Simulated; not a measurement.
# A barrier at the coupled-cluster level

Start structure (C$_{3}$H$_{13}$ClFNSi, closed shell), relaxed at PBE0-D4/def2-TZVP:

```xyz
20
angstrom
Si -0.7451 0.7413 0.3564
Cl 1.1269 1.6610 0.0558
C -1.2865 0.0521 -1.2802
C -1.8653 2.1036 0.9558
C -0.5055 -0.5862 1.6320
H 1.7017 -2.0424 -0.8999
F 0.8838 -2.5693 -0.8047
H 2.6337 -0.1634 -0.7287
N 2.9533 -1.0859 -1.0121
H -0.6383 -0.7770 -1.5728
H -1.2749 0.8166 -2.0599
H -2.3068 -0.3349 -1.1973
H -2.8697 1.7104 1.1392
H -1.4942 2.5360 1.8876
H -1.9430 2.9029 0.2156
H 0.1101 -1.3921 1.2262
H -1.4755 -1.0125 1.9059
H -0.0395 -0.1918 2.5374
H 3.7164 -1.3534 -0.4026
H 3.3184 -1.0148 -1.9538
```

The step: C₃H₉ClSi (C[Si](C)(C)Cl) + NH₃ + HF → C₃H₉FSi (C[Si](C)(C)F) + HCl + NH₃; bonds formed: Si1–F7, Cl2–H8, H6–N9; bonds broken: Si1–Cl2, H6–F7, H8–N9. Computed with an electronic-structure code (basis: def2-TZVPP and def2-QZVPP); correlated methods freeze the cores. Extrapolation: Hartree–Fock as exp(−7.88 √X), correlation as X^−2.97. Energies below are by CCSD(T) at an estimated basis limit (MP2 extrapolated from triple and quadruple zeta, plus CCSD(T) − MP2 in triple zeta).

Question: What are the electronic barrier and the energy of the step, from the start structure to the end structure? (An estimate is asked for; the value comes from the calculation.)

Answer: The calculation gives: Barrier 92.9 kJ/mol; step energy -16.9 kJ/mol (downhill); reverse barrier, their difference, 109.8 kJ/mol. Barrier and step energy count from the start structure, the reverse barrier from the end structure.

The saddle point: One imaginary mode of 148i cm⁻¹.
```json
{"pair": "Si1–F7", "start (Å)": "3.87", "saddle (Å)": "1.80", "end (Å)": "1.64"}
{"pair": "Cl2–H8", "start (Å)": "2.49", "saddle (Å)": "1.95", "end (Å)": "1.49"}
{"pair": "H6–N9", "start (Å)": "1.58", "saddle (Å)": "1.07", "end (Å)": "1.02"}
{"pair": "Si1–Cl2", "start (Å)": "2.11", "saddle (Å)": "2.45", "end (Å)": "4.22"}
{"pair": "H6–F7", "start (Å)": "0.98", "saddle (Å)": "1.47", "end (Å)": "1.92"}
{"pair": "H8–N9", "start (Å)": "1.02", "saddle (Å)": "1.07", "end (Å)": "1.36"}
```

Zero-point energy (harmonic, PBE0-D4): ZPE is 426.6 kJ/mol at the start and 428.8 kJ/mol at the saddle, so the barrier goes from 92.9 to 95.1 kJ/mol.

The T1 diagnostic stays at or below 0.010.

For scale, one of the runs: CCSD(T)/def2-TZVPP, 421 basis functions, launched by `dft run in.yaml --threads 4 --pin off --events-out ev --progress --plain --max-ram 66560MiB --backend cuda --devices 0, --max-vram 37GiB`. Hardware: 4 CPU threads of an AMD EPYC 7R13 and a share of one NVIDIA H100, shared host. Wall time 39 s; peak host memory 1 GiB.
